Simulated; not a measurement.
Reactions of CH$_{7}$BFNSn, SMILES `FBN[CH2][SnH3]`.

Isolated molecules relaxed with PBE0-D4/def2-TZVP; ΔE leaves out vibrations. CCSD(T)/CBS adds triple-zeta CCSD(T) − MP2 to the extrapolated MP2 energy (def2 sets, frozen cores). This one scheme is used for every species. def2 core potentials past Kr. For Ga, Se, Sn outer-core shells are correlated without core-valence functions, which leaves a few kJ/mol of doubt a bond. Scalar relativity is left out up to krypton. One conformer a species, not always the lowest.

Task: Order these by ΔE at CCSD(T)/CBS, lowest first. (Best estimate.)
A. `FBN[CH2][SnH3]` + `CC(F)Cl` → `FBC(F)Cl` + `CN[CH2][SnH3]`
B. `FBN[CH2][SnH3]` + `[CH3][GaH][F]` → `F[BH][GaH][F]` + `CN[CH2][SnH3]`
C. `FBN[CH2][SnH3]` + `[OH][Al]([OH])[SiH3]` → `[OH][Al]([SiH3])[SnH3]` + `OCNBF`
D. `FBN[CH2][SnH3]` + `C#C[Se]C` → `C#C[Se]BF` + `CN[CH2][SnH3]`
E. `FBN[CH2][SnH3]` + CH₃SH → `C[S][SnH3]` + `CNBF`
F. `FBN[CH2][SnH3]` + `C1=CC1` → `[SnH3][CH2]C1=CC1` + `NBF`
G. `FBN[CH2][SnH3]` + `CCN` → `CC[NH][SnH3]` + `CNBF`
H. `FBN[CH2][SnH3]` + `[CH3][SnH2][SiH3]` → `F[BH][SnH2][SiH3]` + `CN[CH2][SnH3]`

Result: E (-0.88 eV), F (-0.74 eV), G (-0.20 eV), D (+1.07 eV), C (+1.43 eV), A (+2.03 eV), H (+2.18 eV), B (+2.46 eV).

Largest T1 diagnostic: 0.015, for `F[BH][GaH][F]`.

Wall times of runs on species here: PBE0-D4/def2-TZVP vibrational analysis (17 runs), 7.5 s to 3.5 min each. They ran on 2 to 4 threads of various AMD EPYC, Arm Neoverse and Intel Xeon processors (where recorded). Some shared hosts; development build.
